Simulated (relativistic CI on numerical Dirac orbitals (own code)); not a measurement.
## Calculated levels, Lr³⁺

Computed by Dirac-Coulomb-Breit CI, orbitals from a KLI potential per configuration, a model potential for QED, valence Slater integrals scaled by 0.85, P86 correlation energy added to each configuration (own radial code, finite nucleus).

CI space (outside the closed core [Xe] 4f14 5d10 6s2): 5f¹⁴6p⁶, 5f¹³6p⁶7s, 5f¹³6p⁶6d, 5f¹⁴6p⁵6d, 5f¹³6p⁶7p, 5f¹³6p⁶5g, 5f¹³6p⁶8s, 5f¹³6p⁶7d, 5f¹³6p⁶6f, 5f¹⁴6p⁵6f, 5f¹³6p⁶8p, 5f¹⁴6p⁵7s. Double excitations out of closed p, d and f shells are left out; levels of such configurations are missing from the list, as are those of other unlisted configurations, and high levels can miss mixing partners.

| No. | Configuration | Term | J | E (cm⁻¹) | % | Landé g | jj configuration (%) |
| --- | --- | --- | --- | --- | --- | --- | --- |
| 1 | 5f¹⁴6p⁶ | ¹S | 0 | 0.0 | 100 |  | closed (100) |
| 2 | 5f¹³6p⁶6d | ³P° | 2 | 90269.4 | 84 | 1.441 | 5f7/2^7 6d3/2 (88) |
| 3 | 5f¹³6p⁶6d | ³H° | 5 | 95234.3 | 54 | 1.025 | 5f7/2^7 6d3/2 (98) |
| 4 | 5f¹³6p⁶6d | ³D° | 3 | 97686.6 | 37 | 1.152 | 5f7/2^7 6d3/2 (80) |
| 5 | 5f¹³6p⁶7s | ³F° | 4 | 98274.4 | 61 | 1.219 | 5f7/2^7 7s (61) |
| 6 | 5f¹³6p⁶7s | ¹F° | 3 | 100609.8 | 43 | 1.095 | 5f7/2^7 7s (76) |
| 7 | 5f¹³6p⁶6d | ³H° | 6 | 100969.5 | 100 | 1.166 | 5f7/2^7 6d5/2 (100) |
| 8 | 5f¹³6p⁶7s | ³F° | 4 | 101017.7 | 32 | 1.113 | 5f7/2^7 6d3/2 (67) |
| 9 | 5f¹³6p⁶6d | ¹D° | 2 | 102784.9 | 53 | 1.040 | 5f7/2^7 6d5/2 (88) |
| 10 | 5f¹³6p⁶6d | ³P° | 1 | 103234.9 | 71 | 1.273 | 5f7/2^7 6d5/2 (74) |
| 11 | 5f¹³6p⁶6d | ³F° | 4 | 106552.5 | 53 | 1.139 | 5f7/2^7 6d5/2 (90) |
| 12 | 5f¹³6p⁶6d | ¹F° | 3 | 107075.9 | 40 | 1.101 | 5f7/2^7 6d5/2 (89) |
| 13 | 5f¹³6p⁶6d | ³G° | 5 | 107527.1 | 86 | 1.171 | 5f7/2^7 6d5/2 (98) |
| 14 | 5f¹³6p⁶6d | ³H° | 4 | 115497.4 | 82 | 0.835 | 5f5/2^5 5f7/2^8 6d3/2 (95) |
| 15 | 5f¹³6p⁶6d | ³P° | 0 | 116374.5 | 100 |  | 5f5/2^5 5f7/2^8 6d5/2 (100) |
| 16 | 5f¹³6p⁶6d | ³F° | 2 | 117384.5 | 42 | 0.829 | 5f5/2^5 5f7/2^8 6d3/2 (84) |
| 17 | 5f¹³6p⁶7s | ³F° | 3 | 120197.8 | 44 | 1.036 | 5f5/2^5 5f7/2^8 7s (79) |
| 18 | 5f¹³6p⁶7s | ³F° | 2 | 120617.6 | 75 | 0.776 | 5f5/2^5 5f7/2^8 7s (75) |
| 19 | 5f¹³6p⁶6d | ³D° | 1 | 122101.8 | 80 | 0.699 | 5f5/2^5 5f7/2^8 6d5/2 (87) |
| 20 | 5f¹³6p⁶6d | ³G° | 3 | 122686.6 | 62 | 0.852 | 5f5/2^5 5f7/2^8 6d3/2 (84) |
| 21 | 5f¹³6p⁶6d | ³H° | 5 | 123255.9 | 46 | 1.035 | 5f5/2^5 5f7/2^8 6d5/2 (99) |
| 22 | 5f¹³6p⁶6d | ³F° | 2 | 125182.3 | 43 | 0.907 | 5f5/2^5 5f7/2^8 6d5/2 (87) |
| 23 | 5f¹³6p⁶6d | ¹P° | 1 | 125229.8 | 85 | 1.020 | 5f5/2^5 5f7/2^8 6d3/2 (69) |
| 24 | 5f¹³6p⁶6d | ³F° | 3 | 127631.0 | 43 | 1.008 | 5f5/2^5 5f7/2^8 6d5/2 (93) |
| 25 | 5f¹³6p⁶6d | ³G° | 4 | 128254.0 | 54 | 1.041 | 5f5/2^5 5f7/2^8 6d5/2 (97) |
| 26 | 5f¹³6p⁶7p | ³D | 3 | 148763.1 | 62 | 1.222 | 5f7/2^7 7p1/2 (99) |
| 27 | 5f¹³6p⁶7p | ³G | 4 | 149127.5 | 44 | 1.075 | 5f7/2^7 7p1/2 (100) |
| 28 | 5f¹³6p⁶7p | ³G | 5 | 169090.6 | 100 | 1.200 | 5f7/2^7 7p3/2 (100) |
| 29 | 5f¹³6p⁶7p | ³G | 3 | 169245.2 | 73 | 0.870 | 5f5/2^5 5f7/2^8 7p1/2 (80) |
| 30 | 5f¹³6p⁶7p | ³D | 2 | 169270.2 | 60 | 1.051 | 5f7/2^7 7p3/2 (90) |
| 31 | 5f¹³6p⁶7p | ¹D | 2 | 170340.9 | 64 | 0.918 | 5f5/2^5 5f7/2^8 7p1/2 (89) |
| 32 | 5f¹³6p⁶7p | ¹F | 3 | 170615.1 | 62 | 1.066 | 5f7/2^7 7p3/2 (80) |
| 33 | 5f¹³6p⁶7p | ³F | 4 | 171171.2 | 74 | 1.187 | 5f7/2^7 7p3/2 (100) |
| 34 | 5f¹³6p⁶7p | ³D | 1 | 188929.5 | 100 | 0.497 | 5f5/2^5 5f7/2^8 7p3/2 (100) |
| 35 | 5f¹³6p⁶7p | ³G | 4 | 190205.5 | 53 | 1.036 | 5f5/2^5 5f7/2^8 7p3/2 (100) |
| 36 | 5f¹³6p⁶7p | ³F | 2 | 190979.7 | 58 | 0.859 | 5f5/2^5 5f7/2^8 7p3/2 (99) |
| 37 | 5f¹³6p⁶7p | ³F | 3 | 191719.7 | 52 | 1.004 | 5f5/2^5 5f7/2^8 7p3/2 (100) |
| 38 | 5f¹⁴6p⁵6d | ³P° | 0 | 210728.7 | 99 |  | 6p3/2^3 6d3/2 (99) |
| 39 | 5f¹⁴6p⁵6d | ³P° | 1 | 214477.4 | 75 | 1.319 | 6p3/2^3 6d3/2 (73) |
| 40 | 5f¹⁴6p⁵7s | ³P° | 2 | 218069.9 | 63 | 1.438 | 6p3/2^3 7s (63) |
| 41 | 5f¹³6p⁶8s | ³F° | 4 | 218971.2 | 92 | 1.249 | 5f7/2^7 8s (92) |
| 42 | 5f¹³6p⁶8s | ¹F° | 3 | 219211.3 | 49 | 1.040 | 5f7/2^7 8s (88) |
| 43 | 5f¹⁴6p⁵6d | ³F° | 3 | 222624.8 | 47 | 1.090 | 6p3/2^3 6d3/2 (79) |
| 44 | 5f¹³6p⁶7d | ³P° | 2 | 223531.0 | 57 | 1.366 | 5f7/2^7 7d3/2 (80) |
| 45 | 5f¹⁴6p⁵6d | ³F° | 4 | 224088.2 | 67 | 1.238 | 6p3/2^3 6d5/2 (67) |
| 46 | 5f¹³6p⁶7d | ³H° | 5 | 224634.1 | 50 | 1.028 | 5f7/2^7 7d3/2 (99) |
| 47 | 5f¹⁴6p⁵7s | ¹P° | 1 | 225501.7 | 51 | 1.152 | 6p3/2^3 7s (77) |
| 48 | 5f¹³6p⁶7d | ³D° | 3 | 225529.3 | 45 | 1.172 | 5f7/2^7 7d3/2 (89) |
| 49 | 5f¹⁴6p⁵6d | ³D° | 2 | 225759.6 | 32 | 1.177 | 6p3/2^3 6d3/2 (63) |
| 50 | 5f¹³6p⁶7d | ³G° | 4 | 226061.3 | 41 | 1.069 | 5f7/2^7 7d3/2 (83) |
| 51 | 5f¹³6p⁶7d | ³H° | 6 | 226900.0 | 100 | 1.166 | 5f7/2^7 7d5/2 (100) |
| 52 | 5f¹³6p⁶7d | ¹D° | 2 | 227166.3 | 45 | 1.096 | 5f7/2^7 7d5/2 (69) |
| 53 | 5f¹³6p⁶7d | ¹P° | 1 | 227420.9 | 44 | 1.073 | 5f7/2^7 7d5/2 (80) |
| 54 | 5f¹³6p⁶7d | ¹F° | 3 | 228096.9 | 47 | 1.117 | 5f7/2^7 7d5/2 (98) |
| 55 | 5f¹³6p⁶7d | ³G° | 5 | 228291.1 | 87 | 1.175 | 5f7/2^7 7d5/2 (99) |
| 56 | 5f¹³6p⁶7d | ³F° | 4 | 228556.4 | 60 | 1.176 | 5f7/2^7 7d5/2 (88) |
| 57 | 5f¹⁴6p⁵6d | ¹D° | 2 | 230199.5 | 46 | 1.168 | 6p3/2^3 6d5/2 (71) |
| 58 | 5f¹⁴6p⁵6d | ³D° | 3 | 234905.3 | 65 | 1.218 | 6p3/2^3 6d5/2 (98) |
| 59 | 5f¹³6p⁶6f | ³S | 1 | 234918.6 | 59 | 1.746 | 5f7/2^7 6f5/2 (67) |
| 60 | 5f¹³6p⁶6f | ¹P | 1 | 235746.4 | 48 | 0.918 | 5f7/2^7 6f7/2 (67) |
| 61 | 5f¹³6p⁶6f | ³P | 2 | 235760.4 | 59 | 1.345 | 5f7/2^7 6f5/2 (75) |
| 62 | 5f¹³6p⁶6f | ¹I | 6 | 235878.9 | 52 | 1.011 | 5f7/2^7 6f5/2 (95) |
| 63 | 5f¹³6p⁶6f | ³I | 7 | 235946.8 | 100 | 1.143 | 5f7/2^7 6f7/2 (100) |
| 64 | 5f¹³6p⁶6f | ³D | 3 | 236255.0 | 69 | 1.253 | 5f7/2^7 6f7/2 (49) |
| 65 | 5f¹³6p⁶6f | ¹D | 2 | 236761.1 | 54 | 0.975 | 5f7/2^7 6f7/2 (75) |
| 66 | 5f¹³6p⁶6f | ³F | 4 | 236793.1 | 57 | 1.156 | 5f7/2^7 6f5/2 (72) |
| 67 | 5f¹³6p⁶6f | ¹F | 3 | 236802.9 | 52 | 0.978 | 5f7/2^7 6f7/2 (51) |
| 68 | 5f¹³6p⁶6f | ³H | 5 | 236944.9 | 49 | 1.041 | 5f7/2^7 6f5/2 (99) |
| 69 | 5f¹³6p⁶6f | ³G | 5 | 237085.4 | 68 | 1.133 | 5f7/2^7 6f7/2 (99) |
| 70 | 5f¹³6p⁶6f | ³H | 6 | 237106.9 | 92 | 1.153 | 5f7/2^7 6f7/2 (95) |

Energies count from the lowest computed level; ° marks odd parity. Filled j subshells are mostly left out of the jj labels.

The mean weight of the leading LS term, summed over parents, in these 70 levels is 63 %, and that of the leading jj configuration (from the same eigenvectors) 86 %, so jj coupling describes them better and the LS labels are nominal.

For a near-neutral ion this model can misplace configurations by up to about 10,000 cm⁻¹ (more where the count of f electrons changes) and terms by 10 to 25 % of their spread. Rates follow the energies as ν³ (E1, M1) or ν⁵ (E2), so they and the lifetimes can be off by large factors. The fine structure of a lone outer electron comes out too small, for d and f at times inverted, and misplaced configurations move strength between like terms.

LS names give the leading component of a level, which can be under half, so a name can repeat, a term be missing and a line seem to break the LS rules.

Time and hardware: the run behind this took 2.9 s of wall time on one thread of Arm Neoverse N1. The host was shared with other jobs.
